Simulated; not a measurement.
## Pulling the pair apart

The pair of C2H3O2⁻ (SMILES CC(=O)[O-], atoms 1–7) and C3H3N (SMILES C=CC#N, atoms 8–14), both closed shells, in one local arrangement (a lower one may exist), relaxed at PBE0-D4/def2-TZVPD:

C1  (0.169, -0.274, -3.033)
C2  (0.192, -0.154, -1.499)
O3  (1.229, -0.555, -0.925)
O4  (-0.846, 0.313, -0.976)
H5  (-0.372, -1.188, -3.301)
H6  (1.179, -0.341, -3.440)
H7  (-0.369, 0.567, -3.477)
C8  (0.759, -0.171, 2.116)
C9  (-0.469, 0.337, 2.021)
C10  (-1.224, 0.723, 3.162)
N11  (-1.854, 1.043, 4.076)
H12  (1.245, -0.316, 3.076)
H13  (1.259, -0.438, 1.183)
H14  (-0.900, 0.456, 1.016)
(Å)

C3H3N is shifted rigidly along the line between the mean atom positions of the two fragments (negative: closer). Counterpoise interaction energies in kJ/mol. Program: an electronic-structure code. Basis: def2-TZVPPD. Cores are frozen in the correlated methods. B3LYP uses VWN-RPA correlation.

```
shift (Å)  wB97M-V  B3LYP-D4  PBE0-D4
    -0.20    -78.4     -80.7    -84.4
     0.00    -86.3     -87.9    -90.0
     0.10    -86.0     -87.4    -89.0
     0.50    -74.5     -75.1    -76.2
     2.00    -34.9     -34.3    -35.2
```

Task: What does CCSD(T) give at these shifts? (An estimate is asked for; the value comes from the calculation.)

Result: By the calculation: -72.6, -81.6, -81.8, -71.8, -33.7 kJ/mol. For zero shift, CCSD(T) at an estimated basis limit (MP2 extrapolated from triple and quadruple zeta, plus CCSD(T) − MP2 in triple zeta) gives -85.2 kJ/mol. These are counterpoise interaction energies, counted from the two frozen fragments.

T1 diagnostic: at most 0.017. The restricted Hartree–Fock reference is unstable towards an unrestricted one here.

For scale, one of the runs: CCSD(T)/def2-TZVPPD, 404 basis functions, launched by `dft run in.yaml --threads 2 --pin off --events-out ev --progress --plain --max-ram 22528MiB --backend cuda --devices 0, --max-vram 18GiB`. Time: 56 s of wall clock on 2 CPU threads of an AMD EPYC 7R13 and a share of one NVIDIA H100; the host was shared. Peak host memory: 1.9 GiB.
